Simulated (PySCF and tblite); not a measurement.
The numbers below are computed, except where a source is named.
CF3CH(OH)CH3, C3H5F3O, numbered as in [CH3:1][C@H:2]([OH:3])[C:4]([F:5])([F:6])[F:7].

Search: ETKDG and KDG, MMFF94s, GFN2-xTB, 90 starts; geometries at PBE0-D3(BJ)/def2-SVP. Weights use B3LYP-D3(BJ)/def2-TZVP (IEF-PCM, chloroform) energies plus GFN2-xTB zero-point and thermal terms (modes under about 100 cm⁻¹ blended into free rotors). Symmetry numbers and mirror images are counted. Conformers within 3 kcal/mol (GFN2-xTB free energy) were kept, 8 at most. GIAO shieldings: PBE0/pcSseg-1 (IEF-PCM, chloroform). Shifts are against TMS (¹H), TMS (¹³C), CFCl3 (¹⁹F) at the same level. Programs: PySCF with density fitting and tblite.

(1) Predict the averaged NMR shifts at 298.15 K.

(2) How do the conformers differ?

H on N, O and S are left out: they exchange, and hydrogen bonds move them by several ppm. Unscaled ¹⁹F shifts at such levels can be off by tens of ppm; differences between conformers or isomers are more reliable. Shifts are unscaled: against experiment ¹³C can be off by 15 ppm or more and ¹H by 0.8 ppm.

## Answers

(1) ¹H: 3.94 (H2, 1H), 1.37 (H1, 3H) ppm. ¹³C: 132.0 (C4), 69.7 (C2), 16.9 (C1) ppm. ¹⁹F: -98.0 (F5/F6/F7) ppm.

(2) Torsions listed: C1–C2–O3–H3.
```
conformer  shape  weight %
        1  -179°      65.2
        2   -60°      34.8
```

```
  signal      1      2  average
      H1   1.37   1.36     1.37
      H2   4.00   3.84     3.94
      C1   16.0   18.6     16.9
      C2   69.7   69.6     69.7
      C4  132.1  132.0    132.0
F5/F6/F7  -98.3  -97.3    -98.0
```

Time and hardware: the run behind this (12 atoms in its input) took 2.2 min on one thread of Arm Neoverse V1. The host was shared, so the time is rough.
